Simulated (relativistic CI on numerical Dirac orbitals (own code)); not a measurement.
## The 55-electron sequence from Re²⁰⁺ to Pa³⁶⁺

Calculated at this level of theory: Dirac-Coulomb-Breit CI, orbitals from a KLI potential per configuration, QED by a radiative potential, unscaled Slater integrals (own radial code, finite nucleus).

CI space (outside the closed core [Kr] 4d10 5s2): 4f7, 5p6.6s, 4f.5p6. The list is cut by size and lacks configurations that can hold low levels.

Energies above each ion's lowest level, in eV. Levels are followed by their leading LS label, which can pass from one level to another where the coupling changes.

| Ion | 4f7 8S°_7/2 | 4f7 6P°_3/2 | 4f7 6I°_11/2 | 4f7 6I°_15/2 | 4f7 6I°_13/2 |
| --- | --- | --- | --- | --- | --- |
| Re²⁰⁺ | 0 | 9.3154 | 10.045 | 10.211 | 10.221 |
| Os²¹⁺ | 0 | 9.6226 | 10.385 | 10.595 | 10.595 |
| Ir²²⁺ | 0 | 9.9303 | 10.724 | 10.984 | 10.97 |
| Pt²³⁺ | 0 | 10.241 | 11.06 | 11.38 | 11.346 |
| Au²⁴⁺ | 0 | 10.556 | 11.395 | 11.786 | 11.724 |
| Hg²⁵⁺ | 0 | 10.88 | 11.73 | 12.203 | 12.104 |
| Tl²⁶⁺ | 0 | 11.215 | 12.067 | 12.634 | 12.489 |
| Pb²⁷⁺ | 0 | 11.565 | 12.409 | 13.083 | 12.878 |
| Bi²⁸⁺ | 0 | 11.936 | 12.757 | 13.552 | 13.274 |
| At³⁰⁺ | 0 | 12.759 | 13.494 | 14.568 | 14.1 |
| Rn³¹⁺ | 0 | 13.225 | 13.894 | 15.125 | 14.541 |
| Fr³²⁺ | 0 | 13.737 | 14.325 | 15.721 | 15.008 |
| Ra³³⁺ | 0 | 14.301 | 14.795 | 16.362 | 15.51 |
| Ac³⁴⁺ | 0 | 14.924 | 15.311 | 17.053 | 16.054 |
| Th³⁵⁺ | 0 | 15.613 | 15.881 | 17.799 | 16.647 |
| Pa³⁶⁺ | 7.6011 | 16.372 | 16.511 | 18.603 | 17.296 |

The lowest level keeps the configuration 4f7 and J = 7/2 throughout.

Between Z = 88 and 91 the energy of 4f7 6P°_3/2 follows a local power law Z^4.0. For orientation: electrostatic splittings inside a shell grow about linearly with the screened charge, excitations that change n as its square, and fine structure as its fourth power; written in Z itself the exponents are larger, since the screened charge grows faster in proportion.

For Re²⁰⁺ NIST ASD gives another ground level, 4f9 6H°15/2.

For Os²¹⁺ NIST ASD gives another ground level, 4f9 6H°15/2.

For Ir²²⁺ NIST ASD gives another ground level, 4f9 6H°15/2.

For Pt²³⁺ NIST ASD gives another ground level, 4f9 6H°15/2.

For Au²⁴⁺ NIST ASD gives another ground level, 4f9 6H°15/2.

For Hg²⁵⁺ NIST ASD gives another ground level, 4f9 6H°15/2.

For Tl²⁶⁺ NIST ASD gives another ground level, 4f9 6H°15/2.

For Pb²⁷⁺ NIST ASD gives another ground level, 4f9 6H°15/2.

For Bi²⁸⁺ NIST ASD gives another ground level, 4f9 6H°15/2.

For At³⁰⁺ NIST ASD gives another ground level, 4f9 6H°15/2.

For Rn³¹⁺ NIST ASD gives another ground level, 4f9 6H°15/2.

For Fr³²⁺ NIST ASD gives another ground level, 4f9 6H°15/2.

For Ra³³⁺ NIST ASD gives another ground level, 4f9 6H°15/2.

For Ac³⁴⁺ NIST ASD gives another ground level, 4f9 6H°15/2.

For Th³⁵⁺ NIST ASD gives another ground level, 4f9 6H°15/2.

For Pa³⁶⁺ NIST ASD gives another ground level, 4f9 6H°15/2.

Run times: 16 timed runs behind this needed 0.23 to 0.25 s of wall time each (median 0.23 s), on one thread (processor not recorded).
